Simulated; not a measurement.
Reactions of `B[CH2][Zn][NH2]`.

Gas-phase electronic energies from the program, PBE0-D4/def2-TZVP geometries. CCSD(T)/CBS adds triple-zeta CCSD(T) − MP2 to the extrapolated MP2 energy (def2 sets, frozen cores). This one scheme is used for every species, atoms too. For atomizations the MP2-based limit and the directly extrapolated one differ by several kJ/mol either way, and by 10 to 25 for some Ge, Se and Sn compounds, so smaller differences from it don't rank the levels. DFT in def2-TZVPP. B3LYP here is the variant with VWN-RPA as its local correlation; programs differ in this. No spin–orbit coupling; open shells (•) take unrestricted orbitals. Spin–orbit coupling would lower the free atoms: a little for B, C. def2 core potentials past Kr. For Ga, Te outer-core shells are correlated without core-valence functions, so the limit isn't a true one: a few kJ/mol of doubt a bond, and 10 to 20 or more in all where bonds break to atoms. Scalar relativity is left out up to krypton. One conformer a species, not always the lowest. Close contacts that the SMILES don't draw, and that count in the energies: Cl···B 2.13 Å in `BC(C)Cl`; S···B 2.13 Å in `BC(C)=S`.

| reaction | CCSD(T)/CBS(def2) (kJ/mol) |
| --- | --- |
| `B[CH2][Zn][NH2]` + `BC` → `BCCB` + `[NH2][ZnH]` | 76 |
| `B[CH2][Zn][NH2]` + `CCCl` → `BC(C)Cl` + `[CH3][Zn][NH2]` | 37 |
| `B[CH2][Zn][NH2]` + `[AlH2][SiH3]` → `B[CH2][Zn][AlH][SiH3]` + NH₃ | ? |
| `B[CH2][Zn][NH2]` + `[GaH3]` → `B[CH2][Zn][GaH2]` + NH₃ | ? |
| `B[CH2][Zn][NH2]` → B• + C• + 6 H• + N• + Zn (atom) | 3247 |
| `B[CH2][Zn][NH2]` + H₂Te → `[NH2][Zn][CH2][TeH]` + BH₃ | 84 |
| `B[CH2][Zn][NH2]` + `[OH][Al]([OH])[F]` → `B[O][Al]([OH])[F]` + `[CH3][Zn][NH2]` | -87 |
| `B[CH2][Zn][NH2]` → `[BH2][Zn][NH2]` + `[CH2]` (triplet) | ? |
| `B[CH2][Zn][NH2]` + CH₄ → `B[CH2][Zn][CH3]` + NH₃ | 36 |
| `B[CH2][Zn][NH2]` + `CC=S` → `BC(C)=S` + `[CH3][Zn][NH2]` | 12 |

Question: Fill in the missing values. (Estimate.)

Answer: the program gave: `B[CH2][Zn][NH2]` + `[AlH2][SiH3]` → `B[CH2][Zn][AlH][SiH3]` + NH₃: -18.7 kJ/mol; `B[CH2][Zn][NH2]` + `[GaH3]` → `B[CH2][Zn][GaH2]` + NH₃: -32.1 kJ/mol; `B[CH2][Zn][NH2]` → `[BH2][Zn][NH2]` + `[CH2]` (triplet): +533.0 kJ/mol.

Largest T1 diagnostic: 0.019, for `BC(C)=S`.

Wall-clock times of runs on species here (3 to 13 atoms): PBE0-D4/def2-TZVPP single point (23 runs), 0.25 to 6 s each on 2 to 4 threads, plus one NVIDIA H100 GPU for one of the runs; CCSD(T)/def2-TZVPP single point (15 runs), 0.55 s to 7.6 min each on 2 to 4 threads; PBE0-D4/def2-TZVP relaxation (23 runs), 0.85 s to 2.1 min each on 2 to 4 threads, plus one NVIDIA H100 GPU for one of the runs; PBE0-D4/def2-TZVP vibrational analysis (22 runs), 1.5 s to 4.3 min each on 2 to 4 threads, plus one NVIDIA H100 GPU for one of the runs. They ran on various AMD EPYC, Arm Neoverse and Intel Xeon processors (where recorded). Some hosts and some GPUs were shared, and the program was a development build.
